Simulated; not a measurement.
Consider the substitution at a C–C bond: `NCC1O[SiH2]1` + `O[SiH3]` → `[SiH3]OC1O[SiH2]1` + CH₃NH₂.

Computed with an electronic-structure code on PBE0-D4/def2-TZVP structures; ΔE is electronic, products minus reactants. CBS: MP2 limit from def2 TZ/QZ plus the TZ coupled-cluster correction, frozen cores. Functionals use def2-TZVPP. B3LYP here is the variant with VWN-RPA as its local correlation; programs differ in this. HSE06 is defined as in plane-wave codes. One conformer a species, not always the lowest.

| level | ΔE (kJ/mol) | difference from CCSD(T)/CBS |
| --- | --- | --- |
| LDA (SPW92) | 42.4 | -9.1 |
| PBE-D4 | 41.2 | -10.3 |
| BLYP-D4 | 37.6 | -13.9 |
| r2SCAN-D4 | 44.2 | -7.3 |
| B97M-V | 44.8 | -6.7 |
| PBE0-D4 | 44.5 | -7.0 |
| B3LYP-D4 | 40.4 | -11.1 |
| r2SCANh-D4 | 45.2 | -6.3 |
| r2SCAN0-D4 | 46.5 | -5.0 |
| HSE06-D4 | 44.3 | -7.2 |
| BHLYP-D4 | 42.5 | -9.0 |
| CAM-B3LYP-D4 | 42.2 | -9.3 |
| ωB97X-V | 44.3 | -7.2 |
| ωB97M-V | 46.4 | -5.1 |
| B2PLYP | 46.2 | -5.3 |
| PBE | 41.7 | -9.8 |
| revPBE | 40.9 | -10.6 |
| BLYP | 38.4 | -13.1 |
| r2SCAN | 44.3 | -7.2 |
| PBE0 | 45.1 | -6.4 |
| B3LYP | 41.5 | -10.0 |
| r2SCANh | 45.3 | -6.2 |
| HSE06 | 45.0 | -6.5 |
| BHLYP | 44.5 | -7.0 |
| CAM-B3LYP | 43.0 | -8.5 |
| RPA@PBE/def2-TZVPP | 45.2 | -6.3 |
| HF/def2-SVP | 37.9 | -13.6 |
| MP2/def2-SVP | 45.7 | -5.8 |
| CCSD/def2-SVP | 40.6 | -10.9 |
| HF/def2-TZVPP | 43.9 | -7.6 |
| MP2/def2-TZVPP | 55.3 | 3.8 |
| SCS-MP2/def2-TZVPP | 51.6 | 0.1 |
| CCSD/def2-TZVPP | 49.9 | -1.6 |
| CCSD(T)/def2-TZVPP | 49.5 | -2.0 |
| HF/def2-QZVPP | 43.3 | -8.2 |
| MP2/def2-QZVPP | 56.3 | 4.8 |
| SCS-MP2/def2-QZVPP | 52.7 | 1.2 |
| HF/CBS(def2) | 43.2 | -8.3 |
| MP2/CBS(def2) | 57.4 | 5.9 |
| CCSD/CBS(def2) | 51.9 | 0.4 |
| CCSD(T)/CBS | 51.5 | 0 |

Largest T1 diagnostic among the species: 0.015.

At CCSD(T), def2-SVP lies −11.9 kJ/mol from the extrapolated value and def2-TZVPP −2.0 kJ/mol. From PBE to PBE0 (25 % exact exchange), in def2-TZVPP and without D4, ΔE moves by +3.4 kJ/mol.

CCSD(T)/CBS has its own doubt, a few kJ/mol and more with outer-core shells, so smaller differences from it don't rank the levels.

Wall-clock times of runs on species here (6 to 12 atoms): BLYP-D4/def2-TZVPP single point (4 runs), 0.9 to 2.3 s each; BHLYP-D4/def2-TZVPP single point (4 runs), 1 to 3.5 s each; B3LYP-D4/def2-TZVPP single point (4 runs), 1.2 to 5.5 s each; wB97X-V/def2-TZVPP single point (4 runs), 2.8 to 8.5 s each; MP2/def2-QZVPP single point (4 runs), 4.3 to 25 s each; PBE0-D4/def2-TZVP vibrational analysis (4 runs), 22 s to 2.7 min each. They ran on 2 to 4 threads of AMD EPYC 9R45 or Arm Neoverse V2 (where recorded). Some hosts were shared with other jobs. The program was a development build.
